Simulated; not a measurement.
`O=C=NB(F)Cl` + `C[S][In]([Cl])[Cl]` → `CSB(F)Cl` + `O=C=[N][In]([Cl])[Cl]`  (redistribution)

Calculated with an electronic-structure code (gas phase, PBE0-D4/def2-TZVP geometries, no zero-point term in ΔE). CCSD(T)/CBS adds triple-zeta CCSD(T) − MP2 to the extrapolated MP2 energy (def2 sets, frozen cores). Functionals use def2-TZVPP. B3LYP here is the variant with VWN-RPA as its local correlation; programs differ in this. Elements past krypton have def2 core potentials. For In outer-core shells are correlated without core-valence functions, which leaves a few kJ/mol of doubt a bond. Each species was taken in one conformer, which may not be the lowest.

(1) Is it downhill or uphill in electronic energy at CCSD(T)/CBS, and by how much? (Estimate.)

(2) What do these levels give: LDA (SPW92), r2SCAN-D4, PBE0-D4, B3LYP, r2SCAN0, MP2/def2-TZVPP? (Estimate.)

Largest T1 diagnostic among the species: 0.015.

Answers

(1) Computed: Uphill: ΔE = +14.2 kcal/mol.

(2) The program gave: LDA (SPW92) 17.8, r2SCAN-D4 16.0, PBE0-D4 16.2, B3LYP 16.9, r2SCAN0 16.1, MP2/def2-TZVPP 14.3 kcal/mol.

In def2-TZVPP, CCSD(T) changes the Hartree–Fock value by −1.5 kcal/mol (the triples alone add −0.3 kcal/mol) and MP2 changes it by −1.1 kcal/mol. Leaving LDA and LC-ωPBE aside and taking each functional with its dispersion term where it has one, the values, not all of them listed here, spread over 2.9 kcal/mol, from ωB97X-V to BLYP-D4. LDA lies +1.6 kcal/mol from PBE without D4.

Wall times of runs on species here (6 to 8 atoms): LC-wPBE/def2-TZVPP single point (2 runs), 2 to 3.1 s each on 4 threads; PBE0-D4/def2-TZVP vibrational analysis (4 runs), 96 s to 3.5 min each on 2 to 4 threads. The processor was Arm Neoverse V2 (where recorded). Some hosts were shared with other jobs. The program was a development build.
